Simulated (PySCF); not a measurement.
Ga(OH)3(NH3) (GaH6NO3), SMILES N.[OH][Ga]([OH])[OH] (of its parts, which are bonded in the computed structure), neutral, multiplicity 1.

The structure is a stationary point at B3LYP-D3(BJ)/def2-SVP. The structure was generated by enumeration; whether it is a known compound was not checked. Other conformers were not sampled.

The numbers are results of PBE/def2-TZVP run with PySCF, not measurements.

The molecule is in vacuum.

Estimate the frontier levels, gap, dipole moment and polarisability. (The exact figures need the calculation; the answer reports its results.)


```
Item                                                                                                            Result
---------------------------------------------------------------------------------------------  -----------------------
highest occupied level                                                                                        -6.13 eV
lowest empty level                                                                                            -0.97 eV
orbital gap                                                                                                    5.16 eV
dipole moment                                                                                                   3.20 D
quadrupole, principal values (traceless, Buckingham form, about the centre of nuclear charge)  -7.97, -7.97, 15.94 D·Å
mean static polarisability                                                                        49.7 bohr³ (7.36 Å³)
polarisability, principal values                                                                49.6, 49.6, 49.9 bohr³
```
